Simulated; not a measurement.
Geometry optimisation, RKS revPBE/def2-SVP.

Input file:

```yaml
crystal:
  periodic: [false, false, false]
  atoms:
    - { symbol: O, position_ang: [-0.2788, -1.9575, -1.5846] }
    - { symbol: In, position_ang: [0.3485, -0.3423, -1.8877] }
    - { symbol: Si, position_ang: [0.1591, 1.1208, -0.1711] }
    - { symbol: Al, position_ang: [0.1785, -0.0982, 1.8528] }
    - { symbol: Cl, position_ang: [-1.7512, 1.4143, -0.8881] }
    - { symbol: Cl, position_ang: [1.1023, 2.9869, 0.1941] }
    - { symbol: H, position_ang: [-1.0787, -1.9515, -0.9815] }
    - { symbol: H, position_ang: [1.2342, 0.0017, -1.5372] }
    - { symbol: H, position_ang: [-1.2926, -0.6508, 2.4228] }
    - { symbol: H, position_ang: [1.4619, -0.5746, 2.5834] }
basis:
  gaussian: { orbitals: def2-SVP }
hamiltonian:
  xc: revpbe
relax:
  f_tol: 0.015
  max_steps: 40
```

Launched with:

```bash
$ dft run input.yaml --threads 2 --pin off --max-ram 3072MiB --backend cpu --events-out ev --progress --plain --runs-dir out
```

**Question.** Where does it end, and by what steps?

**Answer.** The run ended unconverged. After 39 steps the energy has fallen by 17.397 eV; In2 moved furthest, 2.25 Å. The start is strongly strained (largest force component 40 eV/Å), so its close contacts needn't be bonds. Parted: In2–Si3 (2.26 → 4.13 Å), In2–H8 (1.01 → 4.92 Å). Joined: O1–Al4 (3.93 → 1.89 Å), Si3–H8 (2.07 → 1.51 Å).

```
step  energy less start (eV)  largest force component (eV/Å)  accepted
   0                  0.0000                          40.458       yes
   2                -11.7434                           3.606       yes
   4                -13.6384                           1.963       yes
   6                -14.8426                           2.136       yes
   8                -15.3987                           1.832       yes
  10                -15.7424                           1.542       yes
  12                -16.4132                           0.963       yes
  14                -16.9837                           1.939       yes
  16                -17.1752                           0.588       yes
  18                -17.0863                           0.615        no
  20                -17.2001                           0.141       yes
  22                -17.2029                           0.354       yes
  24                -17.2115                           0.052       yes
  26                -17.2222                           0.238       yes
  28                -17.2352                           0.290       yes
  30                -17.2705                           0.571       yes
  32                -17.3369                           0.158       yes
  34                -17.3709                           0.282       yes
  36                -17.3901                           0.108       yes
  38                -17.3962                           0.028       yes
  39                -17.3965                           0.025       yes
```

```xyz
10
Properties=species:S:1:pos:R:3
O -0.462 -1.712 -0.347
In -1.713 -1.197 -2.205
Si 0.731 1.416 -0.142
Al 0.007 -0.635 1.134
Cl -0.540 1.448 -1.994
Cl 0.322 3.267 0.778
H -0.243 -2.655 -0.226
H 2.067 1.633 -0.816
H -1.335 -0.261 1.949
H 1.250 -1.355 1.872
```

Run time: 94 s on 2 threads of AMD EPYC 9R14 (Zen 4) (shared host), peak memory 0.22 GiB.
